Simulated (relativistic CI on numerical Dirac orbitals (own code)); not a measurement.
**What each ingredient does to the levels of Mt XLII**

Base calculation: Dirac-Coulomb-Breit CI, KLI orbitals optimised for each configuration, QED by a radiative potential, unscaled Slater integrals.

Configuration list (outside the closed core [Kr] 4d10 4f14): 5s2 5p6, 5s2 5p5 5d, 5s2 5p5 5f, 5s 5p6 5d, 5s2 5p5 5g, 5s 5p6 5f, 5s2 5p5 6s, 5s 5p6 5g, 5p6 5d2, 5p5 5d3, 5p5 5d2 5f, 5p5 5d2 5g, 5p5 5d2 6s. Double excitations out of closed p, d and f shells are left out; levels of such configurations are missing from the list, as are those of other unlisted configurations, and high levels can miss mixing partners.

Variants: (1) Breit term removed; (2) one mean potential for all configurations. Shifts of the energy above 5s2 5p6 1S_0, in eV, for the lowest level and the first level of each name with at least 55 % of one term (blank where a level changes its place among those of its configuration and J or its character, or is not in the variant):

| Level | Base | Δ(1) | Δ(2) |
| --- | --- | --- | --- |
| 5s2 5p6 1S_0 | 0.000 | 0.000 | 0.000 |
| 5s2 5p5 5d 3P°_0 | 151.068 | +0.390 | -0.177 |
| 5s2 5p5 5d 3P°_1 | 155.924 | +0.435 | -0.178 |
| 5s2 5p5 5d 3F°_3 | 157.665 | +0.448 | -0.179 |
| 5s2 5p5 5d 3F°_4 | 190.257 | +0.996 | -0.175 |
| 5s2 5p5 5d 3D°_3 | 196.957 | +0.963 | -0.177 |
| 5s2 5p5 5d 1P°_1 | 213.062 | +0.956 | -0.180 |
| 5s2 5p5 5d 3F°_2 | 370.751 | +2.652 | -0.165 |
| 5s2 5p5 5f 3D_1 | 390.044 | +1.372 | -0.333 |
| 5s2 5p5 5f 3D_2 | 394.812 | +1.434 | -0.333 |
| 5s2 5p5 5f 3G_4 | 395.973 | +1.437 | -0.334 |
| 5s2 5p5 5f 3G_5 | 403.260 | +1.716 | -0.333 |
| 5s2 5p5 5f 3F_4 | 409.037 | +1.683 | -0.332 |
| 5s2 5p5 5f 1D_2 | 412.172 | +1.629 | -0.330 |
| 5s2 5p5 6s 3P°_2 | 476.802 | +0.633 | -0.492 |
| 5s2 5p5 6s 1P°_1 | 479.012 | +0.659 | -0.484 |
| 5s 5p6 5d 3D_1 | 489.120 | +1.173 | -0.269 |
| 5s 5p6 5d 3D_2 | 491.229 | +1.207 | -0.269 |
| 5s 5p6 5d 3D_3 | 523.157 | +1.753 | -0.253 |
| 5s 5p6 5d 1D_2 | 529.364 | +1.706 | -0.256 |
| 5s2 5p5 5g 3F°_2 | 594.416 | +1.801 | -0.582 |
| 5s2 5p5 5g 3F°_3 | 597.307 | +1.877 | -0.580 |

At this charge energies of transitions that change n are usually good to better than 1 %, and those within a shell (Δn = 0) to a few per cent.

Ionisation energy from the two ground configurations alone: base 1640.03 eV; Breit term removed 1641.82 eV.

LS names give the leading component of a level, which can be under half, so a name can repeat, a term be missing and a line seem to break the LS rules.

Run times: 3 timed runs behind this needed 0.84 to 1.4 s of wall time each, on one thread of Arm Neoverse V1. The hosts were shared, so the times are rough.
